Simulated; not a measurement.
Reactions of CH₆F₂SiSn, SMILES `[CH3][SnH]([F])[SiH2]F`.

Calculated with an electronic-structure code (gas phase, PBE0-D4/def2-TZVP geometries, no zero-point term in ΔE). CCSD(T)/CBS is the MP2 limit (def2-TZVPP, def2-QZVPP) plus CCSD(T) − MP2 in def2-TZVPP, frozen cores. This one scheme is used for every species. def2 core potentials past Kr. For Br, Sn outer-core shells are correlated without core-valence functions, which leaves a few kJ/mol of doubt a bond. Scalar relativity is left out up to krypton. One conformer a species, not always the lowest.

Question: Order these by ΔE at CCSD(T)/CBS, lowest first. (An estimate is asked.)
A. `[CH3][SnH]([F])[SiH2]F` + `O=CO[SiH3]` → `[CH3][SnH2][F]` + `O=C(O[SiH3])[SiH2]F`
B. `[CH3][SnH]([F])[SiH2]F` + `C[SiH2][SiH2]O` → `[CH3][SnH]([OH])[F]` + `C[SiH2][SiH2][SiH2]F`
C. `[CH3][SnH]([F])[SiH2]F` + `C#CO` → `C#CO[SiH2]F` + `[CH3][SnH2][F]`
D. `[CH3][SnH]([F])[SiH2]F` + `OC(O)(O)O` → `OC(O)(O)[SiH2]F` + `[CH3][SnH]([OH])[F]`
E. `[CH3][SnH]([F])[SiH2]F` + `C[SiH2]Br` → `[CH3][SnH]([F])[Br]` + `C[SiH2][SiH2]F`
F. `[CH3][SnH]([F])[SiH2]F` + `O[SiH2]SS` → `O[SiH2]S[SiH2]F` + `[CH3][SnH]([F])[SH]`
G. `[CH3][SnH]([F])[SiH2]F` + `CSC(F)[SiH3]` → `C[S][SnH]([CH3])[F]` + `F[SiH2]C(F)[SiH3]`
H. `[CH3][SnH]([F])[SiH2]F` + `N=C(N)S` → `N=C(S)N[SiH2]F` + `[CH3][SnH2][F]`

Answer: F (-41.5 kcal/mol), C (-22.1 kcal/mol), G (-17.6 kcal/mol), H (-13.7 kcal/mol), D (-3.0 kcal/mol), E (+1.5 kcal/mol), A (+6.8 kcal/mol), B (+12.4 kcal/mol).

Largest T1 diagnostic: 0.016, for `O=CO[SiH3]`.

Wall times of runs on species here (5 to 14 atoms): PBE0-D4/def2-TZVPP single point (22 runs), 0.45 to 11 s each on 2 to 4 threads, plus one NVIDIA H100 GPU for 2 of the runs; PBE0-D4/def2-TZVP vibrational analysis (15 runs), 10 s to 4.3 min each on 2 to 4 threads, plus one NVIDIA H100 GPU for one of the runs. They ran on various AMD EPYC, Arm Neoverse and Intel Xeon processors (where recorded). Some hosts and some GPUs were shared, and the program was a development build.
